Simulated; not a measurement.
Input (B3LYP-D3(BJ)/def2-TZVP):

Input:
```yaml
crystal:
  periodic: [false, false, false]
  atoms:
    - {symbol: Hf, position_ang: [0.45853857, 0.10182127, -0.67763271]}
    - {symbol: H, position_ang: [-0.48227206, -0.11398357, 0.61817425]}
basis:
  gaussian:
    orbitals: def2-TZVP
hamiltonian:
  xc: b3lyp
  dispersion: d3bj
magnetization: {spin_polarized: true, initial_magnetization: 3}
relax: {f_tol: 0.002, max_steps: 150}
```

Output:

```
Functional definition: B3LYP
integrals: 0.01 GiB planned
439 factors; integrals over basis functions are off by at most 3.9e-4 eV
mean field: 0.13 GiB planned
mean field evaluation 1: about -1315.9302 eV, gradient 1.7e1 eV
mean field evaluation 2: about -1314.0278 eV, gradient 2.3e1 eV
mean field evaluation 4: about -1317.8480 eV, gradient 9.7e-1 eV
mean field evaluation 8: about -1317.8597 eV, gradient 2.0e-2 eV
mean field evaluation 16: about -1317.9205 eV, gradient 4.7e-1 eV
mean field evaluation 32: about -1318.2711 eV, gradient 9.9e-6 eV
mean field evaluation 64: about -1318.1858 eV, gradient 2.2e-1 eV
mean field -1318.27114474 eV, -48.4455710128 hartree, gradient 7.0e-7 eV, S^2 3.751621; 11 other end points of the search recorded, 0 dependent functions left out
the calculation of the forces begins
reference -1318.27132353 eV, -48.4455775832 hartree; 8, 5 occupied and 38, 41 virtual orbitals, 439 factors
relax step   1: F+E_penalty+E_count = -1318.29930230 eV  Δ(F+E_penalty+E_count) = +0.000e0 eV  max|allowed force component| = 3.107e0 eV/Å  Δτ_max = 0.0000 Å  (326 SCF iters, accepted)
these checks for a lower state are left out or cut short: starts, cluster_reference, orbital_swaps, neighbouring_geometries, increment
integrals: 0.01 GiB planned
439 factors; integrals over basis functions are off by at most 9.5e-4 eV
mean field: 0.13 GiB planned
mean field evaluation 96: about -1318.6949 eV, gradient 4.8e-6 eV
mean field -1318.69491181 eV, -48.4611441654 hartree, gradient 5.9e-7 eV, S^2 3.751449; 0 other end points of the search recorded, 0 dependent functions left out
the calculation of the forces begins
reference -1318.69509402 eV, -48.4611508617 hartree; 8, 5 occupied and 38, 41 virtual orbitals, 439 factors
relax step   2: F+E_penalty+E_count = -1318.72434557 eV  Δ(F+E_penalty+E_count) = -4.250e-1 eV  max|allowed force component| = 1.496e-1 eV/Å  Δτ_max = 0.1400 Å  (86 SCF iters, accepted)
these checks for a lower state are left out or cut short: starts, cluster_reference, orbital_swaps, neighbouring_geometries, increment
integrals: 0.01 GiB planned
439 factors; integrals over basis functions are off by at most 8.8e-4 eV
mean field: 0.13 GiB planned
mean field -1318.69681365 eV, -48.4612140569 hartree, gradient 3.7e-7 eV, S^2 3.751463; 0 other end points of the search recorded, 0 dependent functions left out
the calculation of the forces begins
reference -1318.69699572 eV, -48.4612207478 hartree; 8, 5 occupied and 38, 41 virtual orbitals, 439 factors
relax step   3: F+E_penalty+E_count = -1318.72586589 eV  Δ(F+E_penalty+E_count) = -1.520e-3 eV  max|allowed force component| = 7.724e-2 eV/Å  Δτ_max = 0.0158 Å  (82 SCF iters, accepted)
these checks for a lower state are left out or cut short: starts, cluster_reference, orbital_swaps, neighbouring_geometries, increment
integrals: 0.01 GiB planned
439 factors; integrals over basis functions are off by at most 9.0e-4 eV
mean field: 0.13 GiB planned
mean field -1318.69719905 eV, -48.4612282200 hartree, gradient 2.2e-6 eV, S^2 3.751458; 0 other end points of the search recorded, 0 dependent functions left out
the calculation of the forces begins
reference -1318.69738117 eV, -48.4612349127 hartree; 8, 5 occupied and 38, 41 virtual orbitals, 439 factors
relax step   4: F+E_penalty+E_count = -1318.72636164 eV  Δ(F+E_penalty+E_count) = -4.957e-4 eV  max|allowed force component| = 1.797e-3 eV/Å  Δτ_max = 0.0051 Å  (55 SCF iters, accepted)
integrals: 0.01 GiB planned
439 factors; integrals over basis functions are off by at most 9.0e-4 eV
mean field: 0.13 GiB planned
mean field evaluation 128: about -1318.2107 eV, gradient 2.1e0 eV
mean field evaluation 160: about -1318.4892 eV, gradient 3.7e0 eV
mean field evaluation 192: about -1318.6080 eV, gradient 1.1e0 eV
mean field -1318.69719905 eV, -48.4612282200 hartree, gradient 2.2e-6 eV, S^2 3.751458; 12 other end points of the search recorded, 0 dependent functions left out
the calculation of the forces begins
reference -1318.69738117 eV, -48.4612349127 hartree; 8, 5 occupied and 38, 41 virtual orbitals, 439 factors
Total energy: -1318.72654376 eV, -48.4623066181 hartree
Atom 0 at     0.533802     0.119085    -0.781295 Å, force     0.001305     0.000299    -0.001797 eV/Å
Atom 1 at    -0.557535    -0.131248     0.721836 Å, force    -0.001305    -0.000299     0.001797 eV/Å
Dipole moment:     0.274372     0.062937    -0.377901 e Å
```

The spin state was set by rule; other spins were not relaxed.
